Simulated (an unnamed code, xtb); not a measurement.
Molecule: C$_{2}$Si, net charge 0, singlet state. SMILES: [C][C][Si]

Atoms: Si1, C2, C3. Bonds: Si1-C2, C2-C3.

This is the linear form; the molecule's ground-state structure is a T-shaped ring. The HF and DFT optimisations started from a linear geometry and stay linear by symmetry, so they need not be minima with respect to bending.

Optimised bond lengths (Å) and angles (degrees) at several levels: GFN2-xTB with xtb; HF/def2-TZVP with the unnamed code; PBE/def2-TZVP with the unnamed code; B3LYP-D3(BJ)/def2-TZVP with the unnamed code; wB97X-V/def2-TZVP with the unnamed code.

| coordinate | GFN2-xTB | HF/def2-TZVP | PBE/def2-TZVP | B3LYP-D3(BJ)/def2-TZVP | wB97X-V/def2-TZVP |
|---|---|---|---|---|---|
| Si1-C2 | 1.781 | (withheld) | 1.708 | 1.692 | 1.681 |
| C2-C3 | 1.259 | (withheld) | 1.291 | 1.277 | 1.273 |
| Si1-C2-C3 | 180.0 | 180.0 | 180.0 | 180.0 | 180.0 |

### Question
Some entries are withheld; supply them.

### Answer

- Si1-C2, HF/def2-TZVP: 1.670
- C2-C3, HF/def2-TZVP: 1.261
